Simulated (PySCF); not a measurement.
Isomers of C6H8F3P, one GFN2-xTB conformer each. Single-point energies are computed at PBE0/pcSseg-1 (PySCF, gas phase, no added dispersion term), electronic only.

| SMILES | GFN2-xTB relative energy (kcal/mol) |
| --- | --- |
| C#CCP(CC)C(F)(F)F | 39.7 |
| CC#CP(C)CC(F)(F)F | 28.7 |
| CC(C)P1C=C1C(F)(F)F | 44.7 |
| C=CP(CC)C(F)=C(F)F | 45.2 |
| CP(C(F)=C(F)F)C1CC1 | 36.5 |
| CC1=CP(C(F)(F)F)CC1 | 0.0 |

Conformers: `[CH:1]#[C:2][CH2:3][P:4]([CH2:5][CH3:6])[C:7]([F:8])([F:9])[F:10]` with C2–C3–P4–C5 -71°, C3–P4–C5–C6 -175°; `[CH3:1][C:2]#[C:3][P:4]([CH3:5])[CH2:6][C:7]([F:8])([F:9])[F:10]` with C3–P4–C6–C7 -179°; `[CH3:1][CH:2]([CH3:3])[P:4]1[CH:5]=[C:6]1[C:7]([F:8])([F:9])[F:10]` with C1–C2–P4–C5 -27°; `[CH2:1]=[CH:2][P:3]([CH2:4][CH3:5])[C:6]([F:7])=[C:8]([F:9])[F:10]` with C1–C2–P3–C4 122°, C2–P3–C4–C5 -75°, C2–P3–C6–F7 -133°; `[CH3:1][P:2]([C:3]([F:4])=[C:5]([F:6])[F:7])[CH:8]1[CH2:9][CH2:10]1` with C1–P2–C3–F4 5°, C1–P2–C8–C9 -163°; `[CH3:1][C:2]1=[CH:3][P:4]([C:5]([F:6])([F:7])[F:8])[CH2:9][CH2:10]1` with C2–C3–P4–C5 90°, C3–P4–C9–C10 13°, P4–C9–C10–C2 -15°, C1–C2–C10–C9 -170°.

Q: What does PBE0/pcSseg-1 give for the same structures?

A: 
```csv
SMILES,PBE0/pcSseg-1 E (Eh),PBE0/pcSseg-1 (kcal/mol),GFN2-xTB (kcal/mol),point group
CC1=CP(C(F)(F)F)CC1,-873.57934,0.0,0.0,C1
CC#CP(C)CC(F)(F)F,-873.53979,24.8,28.7,C1
CC(C)P1C=C1C(F)(F)F,-873.51999,37.2,44.7,C1
C#CCP(CC)C(F)(F)F,-873.51374,41.2,39.7,C1
CP(C(F)=C(F)F)C1CC1,-873.50291,48.0,36.5,C1
C=CP(CC)C(F)=C(F)F,-873.50058,49.4,45.2,C1
```

Both levels put the same isomer lowest; measured from each level's own lowest isomer, the values differ by up to 11.5 kcal/mol (CP(C(F)=C(F)F)C1CC1: 36.5 against 48.0). Neighbours under 2.5 kcal/mol apart (CP(C(F)=C(F)F)C1CC1 and C=CP(CC)C(F)=C(F)F) can change places with a better method, another conformer or zero-point energy.

Q: Which frontier levels, dipoles and rotational constants go with these structures?

A: 
```json
{"SMILES": "CC1=CP(C(F)(F)F)CC1", "HOMO (eV, PBE0/pcSseg-1)": "-7.04", "LUMO (eV)": "-0.47", "dipole (D)": "3.42", "A, B, C (MHz)": "1969, 841.5, 785.2"}
{"SMILES": "CC#CP(C)CC(F)(F)F", "HOMO (eV, PBE0/pcSseg-1)": "-6.88", "LUMO (eV)": "0.10", "dipole (D)": "3.73", "A, B, C (MHz)": "2257, 521.5, 480.0"}
{"SMILES": "CC(C)P1C=C1C(F)(F)F", "HOMO (eV, PBE0/pcSseg-1)": "-7.02", "LUMO (eV)": "-1.20", "dipole (D)": "2.74", "A, B, C (MHz)": "1870, 733.0, 680.8"}
{"SMILES": "C#CCP(CC)C(F)(F)F", "HOMO (eV, PBE0/pcSseg-1)": "-7.63", "LUMO (eV)": "0.22", "dipole (D)": "2.07", "A, B, C (MHz)": "1580, 831.0, 633.0"}
{"SMILES": "CP(C(F)=C(F)F)C1CC1", "HOMO (eV, PBE0/pcSseg-1)": "-6.77", "LUMO (eV)": "0.03", "dipole (D)": "2.11", "A, B, C (MHz)": "1551, 866.4, 624.5"}
{"SMILES": "C=CP(CC)C(F)=C(F)F", "HOMO (eV, PBE0/pcSseg-1)": "-6.74", "LUMO (eV)": "-0.63", "dipole (D)": "2.30", "A, B, C (MHz)": "1644, 799.1, 573.0"}
```

Run times: 6 timed runs behind this (PBE0/pcSseg-1 NMR shielding; inputs of 18 atoms) took 29 s to 2.1 min of wall time each (median 76 s), on one thread of Intel Xeon 6975P-C or Intel Xeon Platinum 8375C (where recorded). Some hosts were shared, so the times are rough.
